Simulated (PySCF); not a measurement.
C4H6BNO, SMILES CC1=CB(O)C=N1.

Coordinates come from a PBE-D3(BJ)/def2-SVP optimisation. The structure was generated by enumeration, and PubChem lists no compound with its InChIKey, so it may never have been made. The values are those of a single conformer.

Two levels are set side by side: PBE/def2-TZVP (PySCF) and r2SCAN/def2-TZVP (PySCF). Same geometry, gas phase. Differences are taken from unrounded values.

| quantity | r2SCAN |
|---|---|
| orbital gap (eV) | 2.72 |
| highest occupied level (eV) | -6.00 |
| lowest empty level (eV) | -3.28 |
| dipole moment (D) | 2.48 |
| mean polarisability (bohr³) | 70.3 |

Problem. What does PBE give, and how far is it from r2SCAN? (An estimate is asked for; the answer gives what the named calculation found.)

Solution. 
```csv
quantity,PBE,PBE minus r2SCAN
orbital gap (eV),2.39,-0.34
highest occupied level (eV),-5.78,0.23
lowest empty level (eV),-3.39,-0.11
dipole moment (D),2.50,0.01
mean polarisability (bohr³),71.9,1.6
```

Rough cost on one machine, each run with all the roots and properties that it gave: r2SCAN against PBE about 4 times.
